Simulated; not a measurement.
All-electron atom: Th III in [Rn] 6d1 7p1 (not the ground configuration).

Method: scalar-relativistic Kohn-Sham, r2SCAN, spin-unpolarised, spherical densities, finite nucleus; meta-GGA in the generalised Kohn-Sham scheme; Fermi nuclear charge, rms radius 5.7848 fm; computed with a radial shooting solver on a logarithmic mesh with Libxc functionals.

Energy parts (eV):
part                       energy
total                  -719352.90
kinetic                 837637.62
electron-nucleus      -1811873.80
Hartree                 267218.12
exchange-correlation    -12334.83

Orbitals (lengths in bohr, moments of r in powers of bohr):
orbital  occ.  eigenvalue (eV)      <r>
1s          2        -110052.7  0.01410
2s          2        -20457.21  0.05922
2p          6        -17130.14  0.05487
3s          2        -5153.899   0.1526
3p          6        -4221.360   0.1564
3d         10        -3380.539   0.1423
4s          2        -1316.417   0.3317
4p          6        -1010.336   0.3561
4d         10        -690.5200   0.3705
4f         14        -348.6943   0.3703
5s          2        -303.4766   0.6992
5p          6        -210.3364   0.7853
5d         10        -108.5891   0.9285
6s          2         -62.6602    1.537
6p          6         -39.4756    1.844
6d          1         -16.5559    2.673
7p          1         -11.2725    4.474

The highest occupied level is 7p at -11.273 eV. The density falls to 0.001 e/bohr^3 at r = 4.95 bohr. Summed over all electrons, <r^2> = 78.82 bohr^2, which gives a Langevin (diamagnetic) susceptibility term of -62.4 x 10^-6 cm^3/mol. The electron density at the nucleus is 5.726e+06 e/bohr^3 (large components only).

Time and hardware: the run behind this needed 0.12 s of wall time on one thread (processor not recorded).
